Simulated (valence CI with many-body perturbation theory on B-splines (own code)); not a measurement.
**Cn7+: electric-dipole lines**

Level of theory: configuration interaction combined with many-body perturbation theory (CI+MBPT): five valence electrons over a frozen Dirac-Fock core [Rn] 5f14, a basis of 7 s, 7 p, 8 d, 6 f, 4 g, 1 h functions for each j, with the one-electron correlation potential Σ1 (screened to all orders), the two-electron term Σ2, the three-electron term Σ3, Breit, model QED; selected single and double excitations, second order for the rest, scaled by the run's own slope (own B-spline code, finite nucleus).

No measured spectrum was set against this ion. As an estimate, terms of the open shell hold to 2 to 4 % of their energy, and close levels can change places; different configurations can be misplaced against each other by 1,000 to 8,000 cm⁻¹. Among the levels kept, up to 1600 cm⁻¹ of a level comes from second order outside the variational space, and about a tenth of that is noise between levels of different J, which matters for small intervals. The list stops below the first excitations out of the core. The start configuration was taken from a lighter ion of the sequence.

Lines 201 to 250 of 600 in falling wavelength, among levels below 297310 cm⁻¹, chosen from the strongest by gf and those to the six lowest levels. Wavelengths and rates use the calculated energies, so an error of 2000 cm⁻¹ moves a line at 86.72 nm by 1.7 % and its rate by three times that or more. Electric multipoles are in the length gauge, E1 and E2 with the static RPA response of the core. Weak lines are less certain than strong ones. Lines between different terms over intervals too small for the method are left out, as are lines whose strength nearly cancels. Where a level lies close to another of its J and parity, the split of strength between their lines is uncertain. The highest levels of a list are the least certain.

Levels are named by their leading jj configuration (3d3/2^4 stands for four electrons in 3d with j = 3/2), which in mixed levels can hold well under half, so a name can repeat and another be missing. Letters in brackets count levels of one name in rising energy.

| λ vac (nm) | Upper | Lower | A (s⁻¹) | S (a.u.) with core polarisation | S without |
| --- | --- | --- | --- | --- | --- |
| 86.72 | (6d3/2^2 6d5/2^2 7p1/2) J=5/2 [g] | (6d3/2^2 6d5/2^2 7s) J=5/2 [e] | 9.93e+07 | 1.92e-01 | 2.59e-01 |
| 86.64 | (6d3/2^3 6d5/2 7p1/2) J=7/2 [b] | (6d3/2^2 6d5/2^3) J=9/2 [c] | 1.12e+08 | 2.88e-01 | 3.89e-01 |
| 86.11 | (6d3/2^2 6d5/2^2 7p1/2) J=7/2 [e] | (6d3/2^2 6d5/2^2 7s) J=9/2 [b] | 7.21e+07 | 1.82e-01 | 2.49e-01 |
| 85.39 | (6d3/2^2 6d5/2^2 7p1/2) J=7/2 [c] | (6d3/2^2 6d5/2^2 7s) J=9/2 [a] | 1.94e+08 | 4.77e-01 | 6.47e-01 |
| 85.10 | (6d3/2^2 6d5/2^2 7p1/2) J=9/2 [d] | (6d3/2^2 6d5/2^2 7s) J=9/2 [b] | 1.22e+08 | 3.72e-01 | 5.10e-01 |
| 84.91 | (6d3/2 6d5/2^3 7p1/2) J=5/2 [a] | (6d3/2^2 6d5/2^2 7s) J=7/2 [d] | 1.13e+08 | 2.05e-01 | 2.81e-01 |
| 84.76 | (6d3/2^2 6d5/2^2 7p1/2) J=7/2 [a] | (6d3/2^3 6d5/2 7s) J=7/2 [b] | 1.38e+08 | 3.32e-01 | 4.54e-01 |
| 83.66 | (6d3/2^2 6d5/2^2 7p1/2) J=9/2 [a] | (6d3/2^3 6d5/2 7s) J=7/2 [b] | 1.87e+08 | 5.41e-01 | 7.35e-01 |
| 83.25 | (6d3/2 6d5/2^3 7p1/2) J=7/2 [c] | (6d3/2 6d5/2^3 7s) J=7/2 [a] | 9.88e+07 | 2.25e-01 | 3.05e-01 |
| 83.22 | (6d3/2^2 6d5/2^2 7p1/2) J=7/2 [b] | (6d3/2^3 6d5/2 7s) J=5/2 [b] | 8.09e+07 | 1.84e-01 | 2.50e-01 |
| 82.92 | (6d3/2^4 7p1/2) J=1/2 | (6d3/2^3 6d5/2^2) J=1/2 | 3.12e+08 | 1.76e-01 | 2.39e-01 |
| 82.31 | (6d3/2 6d5/2^3 7p1/2) J=3/2 [a] | (6d3/2^2 6d5/2^2 7s) J=3/2 [d] | 1.62e+08 | 1.78e-01 | 2.44e-01 |
| 80.84 | (6d3/2 6d5/2^3 7p1/2) J=7/2 [b] | (6d3/2^2 6d5/2^2 7s) J=7/2 [d] | 8.32e+07 | 1.74e-01 | 2.36e-01 |
| 79.93 | (6d3/2 6d5/2^3 7p1/2) J=9/2 [a] | (6d3/2^2 6d5/2^2 7s) J=9/2 [c] | 7.12e+07 | 1.79e-01 | 2.45e-01 |
| 79.67 | (6d3/2^2 6d5/2^2 7p1/2) J=7/2 [a] | (6d3/2^3 6d5/2 7s) J=9/2 | 9.70e+07 | 1.94e-01 | 2.64e-01 |
| 79.07 | (6d3/2^3 6d5/2 7p1/2) J=3/2 [a] | (6d3/2^4 7s) J=1/2 | 1.95e+08 | 1.91e-01 | 2.59e-01 |
| 77.30 | (6d3/2 6d5/2^3 7p1/2) J=11/2 [a] | (6d3/2^2 6d5/2^2 7s) J=9/2 [c] | 8.30e+07 | 2.27e-01 | 3.08e-01 |
| 75.97 | (6d3/2 6d5/2^3 7p1/2) J=13/2 | (6d3/2^2 6d5/2^2 7s) J=11/2 [b] | 7.80e+07 | 2.36e-01 | 3.19e-01 |
| 74.88 | (6d3/2 6d5/2^3 7p1/2) J=9/2 [a] | (6d3/2^2 6d5/2^2 7s) J=7/2 [b] | 8.13e+07 | 1.68e-01 | 2.28e-01 |
| 74.37 | (6d3/2^2 6d5/2^2 7p1/2) J=7/2 [d] | (6d3/2 6d5/2^4) J=9/2 | 1.05e+08 | 1.71e-01 | 2.33e-01 |
| 73.65 | (6d3/2 6d5/2^3 7p1/2) J=11/2 [b] | (6d3/2^2 6d5/2^2 7s) J=11/2 [b] | 8.68e+07 | 2.05e-01 | 2.76e-01 |
| 67.11 | (6d3/2^3 6d5/2 7p3/2) J=11/2 | (6d3/2^2 6d5/2^2 7s) J=9/2 [b] | 1.20e+08 | 2.15e-01 | 2.68e-01 |
| 66.13 | (6d3/2^3 6d5/2 7p1/2) J=1/2 | (6d3/2^3 6d5/2^2) J=3/2 [a] | 8.31e+07 | 2.37e-02 | 3.19e-02 |
| 65.83 | (6d3/2^4 7p3/2) J=3/2 | (6d3/2^3 6d5/2 7s) J=1/2 | 2.67e+08 | 1.50e-01 | 1.84e-01 |
| 64.16 | (6d3/2^3 6d5/2 7p1/2) J=3/2 [a] | (6d3/2^3 6d5/2^2) J=3/2 [a] | 9.33e+06 | 4.87e-03 | 6.94e-03 |
| 62.11 | (6d3/2^3 6d5/2 7p1/2) J=9/2 | (6d3/2^3 6d5/2^2) J=9/2 | 2.83e+06 | 3.34e-03 | 4.67e-03 |
| 61.81 | (6d3/2^3 6d5/2 7p1/2) J=7/2 [a] | (6d3/2^3 6d5/2^2) J=9/2 | 5.15e+07 | 4.80e-02 | 6.62e-02 |
| 61.08 | (6d3/2^3 6d5/2 7p1/2) J=9/2 | (6d3/2^3 6d5/2^2) J=11/2 | 1.22e+07 | 1.38e-02 | 1.97e-02 |
| 60.60 | (6d3/2^3 6d5/2 7p1/2) J=5/2 [a] | (6d3/2^3 6d5/2^2) J=3/2 [a] | 1.14e+07 | 7.52e-03 | 1.03e-02 |
| 60.41 | (6d3/2^3 6d5/2 7p1/2) J=5/2 [a] | (6d3/2^3 6d5/2^2) J=7/2 [a] | 5.15e+07 | 3.36e-02 | 4.63e-02 |
| 60.39 | (6d3/2^3 6d5/2 7p3/2) J=9/2 [a] | (6d3/2^2 6d5/2^2 7s) J=7/2 [a] | 2.45e+08 | 2.66e-01 | 3.27e-01 |
| 60.38 | (6d3/2^3 6d5/2 7p3/2) J=5/2 [a] | (6d3/2^3 6d5/2 7s) J=3/2 [b] | 1.74e+08 | 1.14e-01 | 1.41e-01 |
| 59.87 | (6d3/2^3 6d5/2 7p1/2) J=9/2 | (6d3/2^3 6d5/2^2) J=7/2 [a] | 3.86e+06 | 4.09e-03 | 5.57e-03 |
| 59.59 | (6d3/2^3 6d5/2 7p1/2) J=7/2 [a] | (6d3/2^3 6d5/2^2) J=7/2 [a] | 4.68e+06 | 3.91e-03 | 5.51e-03 |
| 59.55 | (6d3/2^3 6d5/2 7p1/2) J=3/2 [a] | (6d3/2^3 6d5/2^2) J=5/2 [a] | 3.97e+07 | 1.65e-02 | 2.27e-02 |
| 59.45 | (6d3/2^3 6d5/2 7p1/2) J=3/2 [b] | (6d3/2^3 6d5/2^2) J=3/2 [a] | 2.70e+07 | 1.12e-02 | 1.54e-02 |
| 59.21 | (6d3/2^3 6d5/2 7p1/2) J=7/2 [b] | (6d3/2^3 6d5/2^2) J=9/2 | 1.04e+07 | 8.49e-03 | 1.26e-02 |
| 59.14 | (6d3/2^3 6d5/2 7p3/2) J=9/2 [a] | (6d3/2^2 6d5/2^2 7s) J=9/2 [a] | 1.14e+08 | 1.16e-01 | 1.49e-01 |
| 57.17 | (6d3/2^3 6d5/2 7p1/2) J=7/2 [b] | (6d3/2^3 6d5/2^2) J=7/2 [a] | 6.63e+06 | 4.89e-03 | 6.98e-03 |
| 56.90 | (6d3/2^3 6d5/2 7p3/2) J=7/2 [a] | (6d3/2^3 6d5/2 7s) J=5/2 [b] | 2.40e+08 | 1.75e-01 | 2.22e-01 |
| 56.71 | (6d3/2^3 6d5/2 7p1/2) J=5/2 [b] | (6d3/2^3 6d5/2^2) J=3/2 [a] | 2.67e+07 | 1.44e-02 | 2.04e-02 |
| 56.54 | (6d3/2^3 6d5/2 7p1/2) J=5/2 [b] | (6d3/2^3 6d5/2^2) J=7/2 [a] | 1.50e+08 | 8.04e-02 | 1.09e-01 |
| 56.15 | (6d3/2^3 6d5/2 7p3/2) J=5/2 [b] | (6d3/2^3 6d5/2 7s) J=3/2 [b] | 1.61e+09 | 8.42e-01 | 1.05e+00 |
| 56.10 | (6d3/2^3 6d5/2 7p3/2) J=3/2 [b] | (6d3/2^3 6d5/2 7s) J=3/2 [b] | 2.08e+09 | 7.26e-01 | 9.18e-01 |
| 55.90 | (6d3/2^3 6d5/2 7p3/2) J=3/2 [a] | (6d3/2^3 6d5/2 7s) J=1/2 | 2.68e+09 | 9.23e-01 | 1.15e+00 |
| 55.90 | (6d3/2^3 6d5/2 7p3/2) J=5/2 [c] | (6d3/2^3 6d5/2 7s) J=5/2 [b] | 1.26e+09 | 6.49e-01 | 8.33e-01 |
| 55.76 | (6d3/2^3 6d5/2 7p1/2) J=7/2 [a] | (6d3/2^3 6d5/2^2) J=5/2 [a] | 5.07e+07 | 3.47e-02 | 4.69e-02 |
| 55.74 | (6d3/2^3 6d5/2 7p3/2) J=5/2 [c] | (6d3/2^3 6d5/2 7s) J=3/2 [b] | 3.48e+08 | 1.79e-01 | 2.23e-01 |
| 55.52 | (6d3/2 6d5/2^3 7p1/2) J=11/2 [b] | (6d3/2^3 6d5/2 7s) J=9/2 | 1.11e+08 | 1.12e-01 | 1.42e-01 |
| 55.50 | (6d3/2^3 6d5/2 7p3/2) J=7/2 [a] | (6d3/2^3 6d5/2 7s) J=7/2 [b] | 4.08e+08 | 2.75e-01 | 3.47e-01 |

The calculation behind this needed 16 min (wall time) on one thread of Intel Xeon at 2.3 GHz. The host was shared with other jobs, which can slow a run.
